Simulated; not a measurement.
Reactions of `CCC#CCC`.

Computed with an electronic-structure code on PBE0-D4/def2-TZVP structures; ΔE is electronic, products minus reactants. CCSD(T)/CBS is the MP2 limit (def2-TZVPP, def2-QZVPP) plus CCSD(T) − MP2 in def2-TZVPP, frozen cores. This one scheme is used for every species. Functionals use def2-TZVPP. For Se outer-core shells are correlated without core-valence functions, which leaves a few kJ/mol of doubt a bond. Scalar relativity is left out up to krypton. One conformer a species, not always the lowest.

| reaction | ωB97M-V (kJ/mol) |
| --- | --- |
| `CCC#CCC` + `CBO` → `CCB(C)O` + `C#CCC` | -22 |
| `CCC#CCC` + `CC` → `CCC#CCCC` + CH₄ | -10 |
| `CCC#CCC` + `CCC#N` → `CCC(C)C#N` + `C#CCC` | 12 |
| `CCC#CCC` + `O[SiH](F)[SiH3]` → `CO[SiH](F)[SiH3]` + `CC#CCC` | 50 |
| `CCC#CCC` + `C=C(F)S` → `C=C(F)SC` + `CC#CCC` | -7 |
| `CCC#CCC` + `[SiH3]S` → `CCS[SiH3]` + `C#CCC` | 28 |
| `CCC#CCC` + `OC(F)[SeH]` → `COC(F)[SeH]` + `CC#CCC` | 47 |
| `CCC#CCC` + `NBN` → `CB(N)N` + `CC#CCC` | -42 |
| `CCC#CCC` + `NCS` → `CCNCS` + `C#CCC` | 34 |

Question: Give the CCSD(T)/CBS values in the same order. (Best estimate.)

Answer: the program gave: -22, -11, 9, 54, -6, 26, 50, -41, 33 kJ/mol.

Largest T1 diagnostic: 0.013, for `O[SiH](F)[SiH3]`.

Wall-clock times of runs on species here: PBE0-D4/def2-TZVP vibrational analysis (19 runs), 1.7 s to 6.6 min each. They ran on 2 to 4 threads of various AMD EPYC, Arm Neoverse and Intel Xeon processors (where recorded), plus one NVIDIA H100 GPU for 2 of the runs. Some shared hosts and GPUs; development build.
